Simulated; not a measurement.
Consider the cleavage of the Si–P bond: `C[SiH](O)P` + NH₃ → `C[SiH](N)O` + PH₃.

Isolated molecules relaxed with PBE0-D4/def2-TZVP; ΔE leaves out vibrations. CCSD(T)/CBS is the MP2 limit (def2-TZVPP, def2-QZVPP) plus CCSD(T) − MP2 in def2-TZVPP, frozen cores. This one scheme is used for every species. Functionals use def2-TZVPP. B3LYP here is the variant with VWN-RPA as its local correlation; programs differ in this. Each species was taken in one conformer, which may not be the lowest.

`C[SiH](O)P`:

```xyz
11

C    -1.382   -0.524    0.597
Si    0.148   -0.404   -0.462
O    -0.061    0.617   -1.743
P     1.877    0.142    0.885
H    -1.249   -1.277    1.378
H    -1.608    0.429    1.084
H    -2.244   -0.808   -0.011
H     0.459   -1.717   -1.080
H    -0.073    1.558   -1.561
H     2.727    0.518   -0.189
H     1.406    1.468    1.101
```

NH₃:

```xyz
4

N    -0.279    0.032   -0.019
H     0.002   -0.927   -0.185
H     0.212    0.606   -0.693
H     0.065    0.289    0.897
```

`C[SiH](N)O`:

```xyz
11

C    -1.324    0.459   -0.410
Si    0.117   -0.575    0.158
N     1.238    0.497    0.891
O     0.851   -1.400   -1.067
H    -2.040   -0.159   -0.956
H    -1.849    0.905    0.439
H    -1.000    1.266   -1.072
H    -0.348   -1.675    1.043
H     2.035    0.158    1.403
H     0.936    1.394    1.235
H     1.383   -0.870   -1.664
```

PH₃:

Z-matrix (Å, degrees):
```
P
H 1 1.420
H 1 1.420 2 93.1
H 1 1.420 2 93.1 3 93.3
```

| level | ΔE (kJ/mol) | difference from CCSD(T)/CBS |
| --- | --- | --- |
| PBE-D4 | -30.3 | 13.8 |
| r2SCAN-D4 | -40.9 | 3.2 |
| PBE0-D4 | -35.2 | 8.9 |
| B3LYP-D4 | -45.1 | -1.0 |
| ωB97X-V | -45.6 | -1.5 |
| ωB97M-V | -48.1 | -4.0 |
| B2PLYP | -49.1 | -5.0 |
| PBE | -32.7 | 11.4 |
| r2SCAN | -41.6 | 2.5 |
| PBE0 | -37.5 | 6.6 |
| B3LYP | -49.0 | -4.9 |
| HF/def2-TZVPP | -63.0 | -18.9 |
| MP2/def2-TZVPP | -46.5 | -2.4 |
| SCS-MP2/def2-TZVPP | -50.6 | -6.5 |
| CCSD/def2-TZVPP | -50.1 | -6.0 |
| CCSD(T)/def2-TZVPP | -46.8 | -2.7 |
| HF/def2-QZVPP | -63.6 | -19.5 |
| MP2/def2-QZVPP | -45.2 | -1.1 |
| SCS-MP2/def2-QZVPP | -49.4 | -5.3 |
| HF/CBS(def2) | -63.7 | -19.6 |
| MP2/CBS(def2) | -43.9 | 0.2 |
| CCSD/CBS(def2) | -47.5 | -3.4 |
| CCSD(T)/CBS | -44.1 | 0 |

Largest T1 diagnostic among the species: 0.013.

The D4 term adds +4.0 kJ/mol with B3LYP and +2.3 kJ/mol with PBE0; it sums over pairs of atoms, weighted by their polarisabilities, and B3LYP, whose exchange is more repulsive, gets the larger term. In def2-TZVPP, CCSD(T) changes the Hartree–Fock value by +16.2 kJ/mol (the triples alone add +3.4 kJ/mol) and MP2 changes it by +16.5 kJ/mol.

CCSD(T)/CBS has its own doubt, a few kJ/mol and more with outer-core shells, so smaller differences from it don't rank the levels.

Wall times of runs on species here (4 to 11 atoms): PBE-D4/def2-TZVPP single point (4 runs), 0.7 to 3.1 s each on 2 to 4 threads; B97M-V/def2-TZVPP single point (3 runs), 1.2 to 11 s each on 2 threads; r2SCAN-D4/def2-TZVPP single point (4 runs), 1.4 to 6 s each on 2 to 4 threads; PBE0-D4/def2-TZVP vibrational analysis (3 runs), 7.5 s to 2.5 min each on 2 threads; PBE0-D4/def2-TZVP relaxation (4 runs), 2.4 to 35 s each on 2 to 4 threads; CCSD(T)/def2-TZVPP single point (4 runs), 1 s to 2.3 min each on 2 to 4 threads. They ran on AMD EPYC 7R13 or Arm Neoverse V1 (where recorded). Some hosts were shared, and the program was a development build.
